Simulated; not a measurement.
## Nudged elastic band run: F2GeH2

The input (input.yaml):

```yaml
crystal:
  periodic: [false, false, false]
  atoms:
    - { symbol: Ge, position_ang: [0.293958, -0.05673, 0.111513] }
    - { symbol: F, position_ang: [0.328053, -0.012448, 1.847004] }
    - { symbol: H, position_ang: [1.737003, 0.063666, -0.390111] }
    - { symbol: F, position_ang: [-0.558648, 1.378126, -0.367523] }
    - { symbol: H, position_ang: [-0.545664, -1.266514, -0.312982] }
basis:
  gaussian: { orbitals: def2-SVP }
hamiltonian:
  xc: b3lyp
  dispersion: d4
neb:
  order_check: false
  images: 5
  f_tol: 0.05
  max_iterations: 60
  final_atoms:
    - { symbol: Ge, position_ang: [0.38640553, -0.64016937, -0.80240288] }
    - { symbol: F, position_ang: [1.12326851, 0.00309348, 1.29617295] }
    - { symbol: H, position_ang: [0.70482435, 0.7967346, 0.94768724] }
    - { symbol: F, position_ang: [-0.00501923, 1.13183367, -0.45838554] }
    - { symbol: H, position_ang: [-0.95477717, -1.18539238, -0.09517077] }
  initial_path:
    images:
      - { positions_ang: [[0.293958, -0.05673, 0.111513], [0.328053, -0.012448, 1.847004], [1.737003, 0.063666, -0.390111], [-0.558648, 1.378126, -0.367523], [-0.545664, -1.266514, -0.312982]] }
      - { positions_ang: [[0.19609342, -0.03785569, 0.07417531], [0.57711748, -0.00829425, 1.74527184], [1.72387926, 0.04276319, -0.11803259], [-0.63604826, 1.37556884, -0.43196584], [-0.6063399, -1.26608209, -0.38154773]] }
      - { positions_ang: [[0.09822884, -0.01898138, 0.03683763], [0.82618196, -0.00414049, 1.64353969], [1.71075553, 0.02186038, 0.15404582], [-0.71344851, 1.37301168, -0.49640867], [-0.66701581, -1.26565019, -0.45011346]] }
      - { positions_ang: [[0.00036425, -0.00010707, -0.00050006], [1.07524644, 1.326e-05, 1.54180753], [1.69763179, 0.00095758, 0.42612423], [-0.79084877, 1.37045452, -0.56085151], [-0.72769171, -1.26521828, -0.51867919]] }
      - { positions_ang: [[0.12904468, -0.21346117, -0.267801], [1.0912538, 0.00104, 1.45992934], [1.36669598, 0.26621658, 0.59997857], [-0.52890559, 1.29091424, -0.52669618], [-0.80338687, -1.23860965, -0.37750972]] }
      - { positions_ang: [[0.25772511, -0.42681527, -0.53510194], [1.10726116, 0.00206674, 1.37805114], [1.03576016, 0.53147559, 0.7738329], [-0.26696241, 1.21137395, -0.49254086], [-0.87908202, -1.21200102, -0.23634025]] }
      - { positions_ang: [[0.38640553, -0.64016937, -0.80240288], [1.12326851, 0.00309348, 1.29617295], [0.70482435, 0.7967346, 0.94768724], [-0.00501923, 1.13183367, -0.45838554], [-0.95477717, -1.18539238, -0.09517077]] }
```

Run as:

```bash
$ dft run input.yaml --threads 2 --pin off --max-ram 3072MiB --backend cpu --events-out ev --progress --plain --runs-dir out
```

Output, in part (warnings, iteration lines, the closing report on the highest movable image, with atoms numbered from 0):

```
NEB end point (image 0): max|allowed force component| = 2.180e-2 eV/Å (the criterion of neb.relax_end_points is 1.000e-2)
NEB end point (image 6): max|allowed force component| = 1.858e-2 eV/Å (the criterion of neb.relax_end_points is 1.000e-2)
NEB iter   1: max|band force component| = 1.077e1 eV/Å  barrier→ = 4.0129 eV  barrier← = 2.7483 eV  Δτ_max = 0.1929 Å  (169 SCF iters)
NEB iter   2: max|band force component| = 2.106e0 eV/Å  barrier→ = 2.7607 eV  barrier← = 1.4961 eV  Δτ_max = 0.1937 Å  (153 SCF iters)
NEB iter   3: max|band force component| = 1.594e0 eV/Å  barrier→ = 2.5771 eV  barrier← = 1.3125 eV  Δτ_max = 0.1944 Å  (142 SCF iters)
NEB iter   4: max|band force component| = 1.472e0 eV/Å  barrier→ = 2.7493 eV  barrier← = 1.4847 eV  Δτ_max = 0.1770 Å  (142 SCF iters)
NEB iter   5: max|band force component| = 1.891e0 eV/Å  barrier→ = 2.3473 eV  barrier← = 1.0826 eV  Δτ_max = 0.0908 Å  (147 SCF iters)
NEB iter   6: max|band force component| = 2.734e0 eV/Å  barrier→ = 2.4833 eV  barrier← = 1.2187 eV  Δτ_max = 0.0450 Å  (133 SCF iters)
NEB iter   7: max|band force component| = 1.395e0 eV/Å  barrier→ = 2.4979 eV  barrier← = 1.2333 eV  Δτ_max = 0.0443 Å  (132 SCF iters)
NEB iter   8: max|band force component| = 5.159e-1 eV/Å  barrier→ = 2.5282 eV  barrier← = 1.2636 eV  Δτ_max = 0.0814 Å  (132 SCF iters)
NEB iter   9: max|band force component| = 5.464e-1 eV/Å  barrier→ = 2.5724 eV  barrier← = 1.3078 eV  CI = image 2  Δτ_max = 0.0446 Å  (130 SCF iters)
NEB iter  10: max|band force component| = 1.513e-1 eV/Å  barrier→ = 2.5775 eV  barrier← = 1.3129 eV  CI = image 2  Δτ_max = 0.0140 Å  (133 SCF iters)
NEB iter  11: max|band force component| = 7.964e-2 eV/Å  barrier→ = 2.5757 eV  barrier← = 1.3111 eV  CI = image 2  Δτ_max = 0.0139 Å  (128 SCF iters)
NEB iter  12: max|band force component| = 2.929e-2 eV/Å  barrier→ = 2.5750 eV  barrier← = 1.3104 eV  CI = image 2  Δτ_max = 0.0000 Å  (247 SCF iters)
Total energy: -61973.54547136 eV, -2277.4857888948 hartree
Atom 0 at     0.239100    -0.090476    -0.338910 Å, force     0.005068     0.009613     0.005512 eV/Å
Atom 1 at     0.940646     0.015896     1.538579 Å, force    -0.001099    -0.000937    -0.003318 eV/Å
Atom 2 at     1.661219     0.070684     0.452701 Å, force     0.003061    -0.003738     0.000344 eV/Å
Atom 3 at    -0.759428     1.337657    -0.464857 Å, force    -0.003453     0.003317    -0.003139 eV/Å
Atom 4 at    -0.826835    -1.227662    -0.299612 Å, force    -0.003578    -0.008255     0.000600 eV/Å
Dipole moment:     0.188639    -0.347999    -0.315675 e Å
```

The run converged. Neighbouring images differ by up to 1.7 eV, so the band resolves the path poorly. A vibrational analysis at the climbing image gives one clearly imaginary mode, 1302i cm⁻¹: a first-order saddle point. The orbitals stay closed-shell, which can raise the energy where a bond breaks towards radicals; this wasn't checked here.

Final band (atoms are numbered from 1 in the order of the input):

```
image  path coordinate (Å)  energy (eV)  Ge1–H3 (Å)  F2–H3 (Å)
    0                 0.00         0.00        1.53       2.64
    1                 0.63         0.85        1.52       1.99
    2                 1.26         2.58        1.64       1.30
    3                 1.89         1.66        2.30       0.94
    4                 2.51         1.54        2.78       0.93
    5                 3.13         1.43        2.68       0.93
    6                 3.76         1.26        2.29       0.96
```

Run time: 71 s on 2 threads of Arm Neoverse V1, on a shared host, peak memory 0.14 GiB.
